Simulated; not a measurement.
Reaction (formal hydrolysis of the Si–C bond): `C=C[Si](N)(N)F` + H₂O → `N[Si](N)(O)F` + `C=C`

Gas-phase electronic energies from the program, PBE0-D4/def2-TZVP geometries. CCSD(T)/CBS is the MP2 limit (def2-TZVPP, def2-QZVPP) plus CCSD(T) − MP2 in def2-TZVPP, frozen cores. This one scheme is used for every species. DFT in def2-TZVPP. B3LYP here is the variant with VWN-RPA as its local correlation; programs differ in this. Each species was taken in one conformer, which may not be the lowest.

`C=C[Si](N)(N)F`:

Z-matrix (Å, degrees):
```
Si
C 1 1.853
N 1 1.703 2 118.8
N 1 1.697 2 107.7 3 -121.0
F 1 1.606 2 104.7 3 115.2
C 2 1.331 1 123.6 3 -117.0
H 2 1.090 1 118.5 3 62.2
H 3 1.006 1 120.7 2 77.5
H 3 1.006 1 120.8 2 -72.0
H 4 1.006 1 121.1 2 -34.0
H 4 1.007 1 121.2 2 174.3
H 6 1.087 2 122.3 1 179.2
H 6 1.086 2 121.4 1 -0.7
```

H₂O:

```xyz
3

O    -0.047    0.369   -0.114
H     0.772   -0.065    0.135
H    -0.725   -0.304   -0.021
```

`N[Si](N)(O)F`:

Cartesian coordinates in Å:
```
N -1.387 -0.012 -0.713
Si 0.036 0.282 0.140
N 1.262 -0.715 -0.473
O -0.412 0.141 1.708
F 0.673 1.748 0.001
H -1.392 -0.142 -1.709
H -2.289 0.220 -0.337
H 2.222 -0.418 -0.476
H 1.168 -1.715 -0.494
H 0.119 0.609 2.353
```

`C=C`:

Cartesian coordinates in Å:
```
C -0.609 0.031 -0.257
C 0.609 -0.031 0.257
H -0.804 0.531 -1.200
H -1.461 -0.416 0.242
H 0.804 -0.531 1.200
H 1.461 0.416 -0.242
```

Problem. Is it downhill or uphill in electronic energy at CCSD(T)/CBS, and by how much? (Best estimate.)

Solution. The calculation gave: Downhill: ΔE = -108.2 kJ/mol.

Problem. What do these levels give: r2SCAN-D4, B3LYP-D4, ωB97M-V, PBE, r2SCAN, PBE0, B3LYP, MP2/def2-TZVPP, SCS-MP2/def2-TZVPP, CCSD(T)/def2-TZVPP, SCS-MP2/def2-QZVPP, MP2/CBS(def2)? (Estimate.)

Solution. Computed: r2SCAN-D4 -112.1, B3LYP-D4 -110.5, ωB97M-V -111.4, PBE -103.8, r2SCAN -113.6, PBE0 -108.3, B3LYP -117.5, MP2/def2-TZVPP -109.3, SCS-MP2/def2-TZVPP -112.8, CCSD(T)/def2-TZVPP -110.2, SCS-MP2/def2-QZVPP -111.9, MP2/CBS(def2) -107.3 kJ/mol.

Largest T1 diagnostic among the species: 0.011.

In def2-TZVPP, CCSD(T) changes the Hartree–Fock value by +21.0 kJ/mol (the triples alone add +3.5 kJ/mol) and MP2 changes it by +21.8 kJ/mol. From PBE to PBE0 (25 % exact exchange), in def2-TZVPP and without D4, ΔE moves by −4.5 kJ/mol.

Wall times of runs on species here (3 to 13 atoms): PBE0-D4/def2-TZVPP single point (4 runs), 0.2 to 4.3 s each on 2 to 4 threads, plus one NVIDIA H100 GPU for one of the runs; r2SCAN-D4/def2-TZVPP single point (4 runs), 0.45 to 4.4 s each on 2 to 4 threads, plus one NVIDIA H100 GPU for one of the runs; CCSD(T)/def2-TZVPP single point (4 runs), 0.3 s to 2.1 min each on 2 to 4 threads, plus one NVIDIA H100 GPU for one of the runs; PBE0-D4/def2-TZVP vibrational analysis (3 runs), 0.8 s to 1.9 min each on 2 to 4 threads. They ran on AMD EPYC 7R13 or Arm Neoverse V1 (where recorded). Some hosts and some GPUs were shared, and the program was a development build.
